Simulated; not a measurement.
Reactions of C₃H₈Mg (`C[CH2][Mg][CH3]`).

Computed with an electronic-structure code on PBE0-D4/def2-TZVP structures; ΔE is electronic, products minus reactants. CCSD(T)/CBS is the MP2 limit (def2-TZVPP, def2-QZVPP) plus CCSD(T) − MP2 in def2-TZVPP, frozen cores. This one scheme is used for every species. Functionals use def2-TZVPP. Open shells (•) are unrestricted, without spin–orbit coupling. def2 core potentials past Kr. For Br, Cd, Ga, Mg, Y outer-core shells are correlated without core-valence functions, which leaves a few kJ/mol of doubt a bond. Scalar relativity is left out up to krypton. Each species was taken in one conformer, which may not be the lowest.

```tsv
reaction	CCSD/CBS(def2) (eV)	PBE0-D4 (eV)	PBE-D4 (eV)	MP2/CBS(def2) (eV)	CCSD(T)/CBS(def2) (eV)
`C[CH2][Mg][CH3]` + HCl → `C[CH2][Mg][Cl]` + CH₄	-2.39	-2.38	-2.30	-2.40	-2.35
`C[CH2][Mg][CH3]` + NH₃ → `C[CH2][Mg][NH2]` + CH₄	-0.81	-0.77	-0.76	-0.83	-0.79
`C[CH2][Mg][CH3]` + `COB(Cl)Cl` → `C[CH2][Mg][O]C` + `CB(Cl)Cl`	-0.20	-0.13	-0.11	-0.21	-0.17
`C[CH2][Mg][CH3]` → `[CH3]`• + `[CH2][Mg][CH3]`•	3.63	3.71	3.81	3.97	3.76
`C[CH2][Mg][CH3]` + `[CH3][Y]([CH3])[F]` → `C[CH2][Mg][F]` + `[CH3][Y]([CH3])[CH3]`	0.59	0.59	0.62	0.58	0.60
`C[CH2][Mg][CH3]` + `C[CH2][Cd][F]` → `C[CH2][Mg][CH2]C` + `[CH3][Cd][F]`	0.08	0.08	0.09	0.10	0.08
`C[CH2][Mg][CH3]` + CH₃OH → `C[O][Mg][CH3]` + `CC`	-1.69	-1.60	-1.56	-1.71	-1.66
`C[CH2][Mg][CH3]` + HBr → `C[CH2][Mg][Br]` + CH₄	-2.49	-2.49	-2.38	-2.51	-2.45
`C[CH2][Mg][CH3]` + `C[O][GaH][OH]` → `C[O][GaH][O]C` + `C[CH2][MgH]`	1.00	0.88	0.89	1.11	1.01
`C[CH2][Mg][CH3]` + `O[SiH2][SiH3]` → `CO[SiH2][SiH3]` + `[CH3][Mg][CH3]`	0.28	0.28	0.28	0.33	0.29
```

Largest T1 diagnostic: 0.015, for `C[O][GaH][OH]`.

Wall times of runs on species here (2 to 15 atoms): PBE-D4/def2-TZVPP single point (28 runs), 0.25 to 5.5 s each on 2 to 4 threads, plus one NVIDIA H100 GPU for one of the runs; PBE0-D4/def2-TZVP vibrational analysis (28 runs), 1.5 s to 3.3 min each on 2 to 4 threads, plus one NVIDIA H100 GPU for 2 of the runs. They ran on various AMD EPYC, Arm Neoverse and Intel Xeon processors (where recorded). Some hosts and some GPUs were shared, and the program was a development build.
